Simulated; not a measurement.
Reactions of `OCCBF`.

Gas-phase electronic energies from the program, PBE0-D4/def2-TZVP geometries. CCSD(T)/CBS adds triple-zeta CCSD(T) − MP2 to the extrapolated MP2 energy (def2 sets, frozen cores). This one scheme is used for every species. Elements past krypton have def2 core potentials. For Ge, Te outer-core shells are correlated without core-valence functions, which leaves a few kJ/mol of doubt a bond. Scalar relativity is left out up to krypton. One conformer a species, not always the lowest.

| reaction | CCSD/CBS(def2) (kcal/mol) |
| --- | --- |
| `OCCBF` + `[AlH2][SiH2]S` → `F[BH][AlH2]` + `OCC[SiH2]S` | 13.3 |
| `OCCBF` + `FCOCS` → `FBOCF` + `OCCCS` | -41.0 |
| `OCCBF` → `CCOBF` | -35.0 |
| `OCCBF` + H₂ → `BCCO` + H–F | 30.8 |
| `OCCBF` + `[OH][GeH3]` → `FB[O][GeH3]` + `CCO` | -35.6 |
| `OCCBF` + CH₄ → `CBCCO` + H–F | 35.7 |
| `OCCBF` + `[GeH3][TeH]` → `OC[Te][GeH3]` + `CBF` | -0.2 |
| `OCCBF` + H₂O → `OBCCO` + H–F | 2.2 |
| `OCCBF` + `C[O][Zn][OH]` → `OBCCO` + `C[O][Zn][F]` | -5.9 |
| `OCCBF` → `CBC(O)F` | 41.7 |

Problem. Give the CCSD(T)/CBS values in the same order. (An estimate is asked.)

Solution. The program gave: 13.2, -40.8, -34.9, 31.5, -35.4, 35.4, -1.2, 1.9, -5.6, 41.5 kcal/mol.

Largest T1 diagnostic: 0.017, for `C[O][Zn][F]`.

Wall times of runs on species here (2 to 14 atoms): PBE0-D4/def2-TZVP relaxation (24 runs), 0.15 s to 6.3 min each; PBE0-D4/def2-TZVP vibrational analysis (17 runs), 0.15 s to 3.1 min each. They ran on 2 to 4 threads of various AMD EPYC, Arm Neoverse and Intel Xeon processors (where recorded). Some hosts were shared, and the program was a development build.
